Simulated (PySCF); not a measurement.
Cost against size for one kind of job: PySCF 2.14.0, density-fitted response routines, GIAO PBE0/pcSseg-1 NMR shielding, non-relativistic, gas phase; work: shieldings, ring-centre shieldings, charges and field gradients. Hardware: Arm Neoverse V1, one thread (shared host). Other jobs ran on the host; a repeat could differ by tens of per cent or more.

| species (SMILES) | atoms | electrons | basis functions | SCF cycles | wall time |
| --- | --- | --- | --- | --- | --- |
| C#CB1NCCN1 | 14 | 50 | 154 | 14 | 24 s |
| C[S@](=O)c1cocn1 | 13 | 68 | 168 | 15 | 21 s |
| C#CB1C=CBCC1 | 16 | 54 | 176 | 14 | 28 s |
| BC1=CC2C=C(B)C12 | 16 | 54 | 176 | 14 | 29 s |
| COC1=C(Cl)C(F)=CC1 | 15 | 76 | 190 | 14 | ? |
| Brc1ccc2n[nH]nc2c1 | 14 | 96 | 214 | 13 | 37 s |
| O=[P@@H]1CCCC[C@@H]1[SiH3] | 21 | 80 | 215 | 14 | 42 s |
| C[Si@H]1CC[P@H](=O)CC1 | 21 | 80 | 215 | 13 | ? |
| OC[C@@H]1C[C@H]2CC[C@@H]1C2 | 23 | 70 | 223 | 13 | 47 s |
| CC1(C)C[C@@H]2CC[C@H]1O2 | 23 | 70 | 223 | 14 | 44 s |

Task: Estimate the withheld figures.

Result: `COC1=C(Cl)C(F)=CC1`: 31 s; `C[Si@H]1CC[P@H](=O)CC1`: 39 s.
